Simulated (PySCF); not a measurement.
**Highest orbital energy against ionisation energy along group 16**

Calculated with PySCF 2.14, no spin-orbit coupling. Each cell gives −ε(HOMO) / ΔSCF in eV; NIST values include spin-orbit coupling, (s) semi-empirical, (t) theoretical.

| species | UHF | LDA | PBE | PBE0 | r2SCAN | NIST (lowest levels) |
| --- | --- | --- | --- | --- | --- | --- |
| O²⁺ (aug-cc-pVTZ with one added diffuse shell each of s, p, d, f type, non-relativistic) | 55.758 / 54.585 | 44.962 / 55.389 | 45.046 / 55.240 | 47.878 / 55.277 | 46.106 / 55.578 | 54.936 (s) |
| S²⁺ (aug-cc-pV(T+d)Z with one added diffuse shell each of s, p, d, f type, non-relativistic) | 34.722 / 34.157 | 28.858 / 34.877 | 28.957 / 34.835 | 30.582 / 34.877 | 29.485 / 35.030 | 34.86 ± 0.04 (s) |
| Se²⁺ (aug-cc-pVTZ-PP with one added diffuse shell each of s, d, f type with ECP10MDF, ECP) | 31.442 / 30.996 | 26.224 / 31.643 | 26.201 / 31.467 | 27.702 / 31.554 | 26.761 / 31.783 | 31.697 ± 0.019 |
| Te²⁺ (aug-cc-pVTZ-PP with one added diffuse shell each of d, f type with ECP28MDF, ECP) | 27.342 / 26.971 | 23.057 / 27.714 | 22.977 / 27.495 | 24.262 / 27.564 | 23.422 / 27.708 | 27.84 ± 0.04 |
| Po²⁺ (aug-cc-pVTZ-PP with one added diffuse shell each of d, f type with ECP60MDF, ECP) | 25.944 / 25.601 | 21.934 / 26.366 | 21.812 / 26.119 | 23.037 / 26.185 | 22.222 / 26.274 | 27.3 ± 0.7 (s) |

Task: How far is −ε(HOMO) from ΔSCF on average for each method, and why?

Result: UHF 0.58 eV; LDA -6.19 eV; PBE -6.03 eV; PBE0 -4.40 eV; r2SCAN -5.68 eV. Hartree-Fock orbital energies lack relaxation and so exceed the ΔSCF value; semilocal functionals have convex E(N) from self-interaction, so their HOMO lies far too high; exact exchange moves hybrids part of the way back.

Time and hardware: 3 of the runs behind this (PySCF) took 3.4 to 8 s of wall time each, on one thread of Arm Neoverse V2. The hosts were shared, so the times are rough. Work shared with other runs, such as the integrals, isn't counted.
